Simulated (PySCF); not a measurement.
Input for PySCF:
```python
from pyscf import gto, scf, dft

mol = gto.Mole()
mol.atom = '''
    Si   -1.40329534   -0.53462063    0.03897477
    As    0.72861432    0.32423351   -0.02335434
    H    -1.67313328   -1.31833068    1.25215617
    H    -2.36838393    0.56910308    0.00592110
    H    -1.70511391   -1.41474898   -1.09857261
    H     1.34849332   -1.05104054    0.06554169
'''
mol.basis = '3-21g'
mol.spin = 1
mol.verbose = 4
mol.build()

mf = dft.UKS(mol)
mf.xc = 'pbe0'
mf.kernel()
mf.analyze()
```

Question: What does this run give for the number of basis functions, total energy, <S^2>, HOMO energy, nuclear repulsion energy?

Answer: 
```
Property                            Result
-------------------------  ---------------
number of basis functions               43
total energy               -2515.007026 Ha
<S^2>                                0.752
HOMO energy                       -6.82 eV
nuclear repulsion energy       153.4049 Eh
```

These values belong to the state on which the SCF converged, which isn't shown to be the lowest.
